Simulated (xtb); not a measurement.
I2Sn, charge -1, doublet, geometry from GFN2-xTB (such geometries of metal compounds can be far from the true shape) (a state made from the parent by changing its charge; the spin is typed, not shown lowest).

Input for xtb:
```
$ xtb mol.xyz --gfn 2 --chrg -1 --uhf 1 --etemp 3000 --json

# file mol.xyz
3

Sn    -0.00062870    -0.00460457     1.21175688
I      1.13463361    -1.92671362    -0.57832450
I     -1.13404050     1.93105755    -0.56484237
```

Problem. What does this run give for the partial charges in atom order, total energy (a free energy at this electronic temperature)?

Solution. 
```
Property                                                                           Result
-----------------------------------------------------------  ----------------------------
partial charges in atom order                                Sn1 0.02, I2 -0.51, I3 -0.51
total energy (a free energy at this electronic temperature)                   -10.0935 Eh
```
